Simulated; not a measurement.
C3H8N, charge -1, singlet, at a GFN2-xTB geometry (a state made from the parent by changing its charge) (a gas-phase anion, which may not be bound at this level), atoms displaced at random by about 0.08 Å a coordinate; PBE0/6-31G, gradient.

The input:
Input:
```yaml
crystal:
  periodic: [false, false, false]
  atoms:
    - {symbol: C, position_ang: [-1.14078854, 0.97146402, 0.40602179]}
    - {symbol: C, position_ang: [-0.11310882, -0.04632063, -0.38530490]}
    - {symbol: C, position_ang: [1.44848344, 0.21898541, 0.06024406]}
    - {symbol: N, position_ang: [-0.26784439, -1.49892341, -0.27189752]}
    - {symbol: H, position_ang: [-0.87230079, 2.08801766, 0.14751373]}
    - {symbol: H, position_ang: [-0.87085921, 0.77622348, 1.45013756]}
    - {symbol: H, position_ang: [-1.96511375, 0.60360452, 0.24787323]}
    - {symbol: H, position_ang: [-0.19447359, 0.25284517, -1.36506426]}
    - {symbol: H, position_ang: [1.64220684, 1.42112626, -0.37304659]}
    - {symbol: H, position_ang: [1.55279802, 0.10788617, 1.05877860]}
    - {symbol: H, position_ang: [2.25029013, -0.26871164, -0.59513198]}
    - {symbol: H, position_ang: [-1.27915105, -1.83505922, -0.41778700]}
basis:
  gaussian:
    orbitals: 6-31G
hamiltonian:
  xc: pbe0
total_charge: -1
output: {forces: true}
```

What the program printed (banner, timings and long lists left out):

```
Functional definition: PBE0
769 factors; integrals over basis functions are off by at most 2.3e-4 eV
mean field evaluation 1: about -4715.4449 eV, gradient 4.3e1 eV
mean field evaluation 2: about -4696.9335 eV, gradient 8.8e1 eV
mean field evaluation 4: about -4719.6707 eV, gradient 4.4e0 eV
mean field evaluation 8: about -4719.9811 eV, gradient 2.1e-1 eV
mean field evaluation 16: about -4719.9813 eV, gradient 5.4e-5 eV
mean field -4719.98133463 eV, -173.4561147294 hartree, gradient 5.4e-5 eV, S^2 0.000000; 0 other end points of the search recorded, 0 dependent functions left out
the calculation of the forces begins
reference -4719.98135455 eV, -173.4561154616 hartree; 17, 17 occupied and 35, 35 virtual orbitals, 769 factors
Total energy: -4719.98135455 eV, -173.4561154616 hartree
Atom 0 at    -1.140789     0.971464     0.406022 Å, force    11.999178     3.709769     1.631212 eV/Å
Atom 1 at    -0.113109    -0.046321    -0.385305 Å, force     1.334268    -2.187449     2.688297 eV/Å
Atom 2 at     1.448483     0.218985     0.060244 Å, force    -1.329888     3.873798    -6.825359 eV/Å
Atom 3 at    -0.267844    -1.498923    -0.271898 Å, force    -0.607810     0.130859     0.853987 eV/Å
Atom 4 at    -0.872301     2.088018     0.147514 Å, force    -1.105964    -1.962680     0.348046 eV/Å
Atom 5 at    -0.870859     0.776223     1.450138 Å, force    -0.212663     0.348477     0.322206 eV/Å
Atom 6 at    -1.965114     0.603605     0.247873 Å, force    -9.685078    -3.204479    -2.160420 eV/Å
Atom 7 at    -0.194474     0.252845    -1.365064 Å, force    -0.047814     1.557603    -3.352772 eV/Å
Atom 8 at     1.642207     1.421126    -0.373047 Å, force    -0.339549    -2.598453     1.870592 eV/Å
Atom 9 at     1.552798     0.107886     1.058779 Å, force     0.663659    -0.344845     3.491740 eV/Å
Atom 10 at     2.250290    -0.268712    -0.595132 Å, force    -1.464482    -0.260970     1.112312 eV/Å
Atom 11 at    -1.279151    -1.835059    -0.417787 Å, force     0.796142     0.938370     0.020158 eV/Å
Dipole moment:    -0.044034     0.827086     0.107560 e Å
```
